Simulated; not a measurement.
Input (RI-MP2/def2-TZVPPD): A basis named .json is the Basis Set Exchange file of that set.

Input:
```yaml
crystal:
  periodic: [false, false, false]
  atoms:
    - {symbol: Sn, position_ang: [-0.00000000, -0.00000000, -0.25264832]}
    - {symbol: O, position_ang: [0.00000000, 0.00000000, 1.57905201]}
basis:
  gaussian:
    orbitals: def2-TZVPPD.json
    fitting: {mean_field: def2-universal-jkfit, correlation: def2-TZVPPD-RIFIT.json}
magnetization: {spin_polarized: true, initial_magnetization: 2}
correlation: {method: mp2, electrons: outside_noble_gas}
```

Output:

```
WARN dft: RAYON_NUM_THREADS=1 ignored (pool sized by the plan → 1); use --threads N
Functional definition: HF
integrals: 0.03 GiB planned
295 factors; integrals over basis functions are off by at most 8.8e-1 eV
292 factors; integrals over basis functions are off by at most 4.6e-1 eV
mean field: 0.16 GiB planned
mean field evaluation 1: about -7836.2038 eV, gradient 3.1e1 eV
mean field evaluation 2: about -7834.4362 eV, gradient 4.1e1 eV
mean field evaluation 4: about -7841.0961 eV, gradient 1.9e0 eV
mean field evaluation 8: about -7841.2656 eV, gradient 1.1e-1 eV
mean field evaluation 16: about -7841.8666 eV, gradient 4.1e0 eV
mean field evaluation 32: about -7841.9752 eV, gradient 4.4e-3 eV
mean field evaluation 64: about -7841.9740 eV, gradient 1.5e-1 eV
mean field evaluation 96: about -7837.2457 eV, gradient 2.4e0 eV
mean field evaluation 128: about -7841.2662 eV, gradient 3.7e-5 eV
mean field -7841.97521582 eV, -288.1872736998 hartree, gradient 1.1e-6 eV, S^2 2.031370; 17 other end points of the search recorded, 0 dependent functions left out
10 core orbitals not correlated, not the lowest: weight in the atoms' cores, before any rotation towards them, 0.548 or more for the frozen orbitals, at most 0.449 for the correlated occupied ones
reference -7841.97521582 eV, -288.1872736998 hartree; 6, 4 occupied and 80, 82 virtual orbitals, 292 factors
second order -6.61398641 eV of doubles, -0.00000000 eV of singles
Total energy: -7848.58920223 eV, -288.4303332172 hartree
```
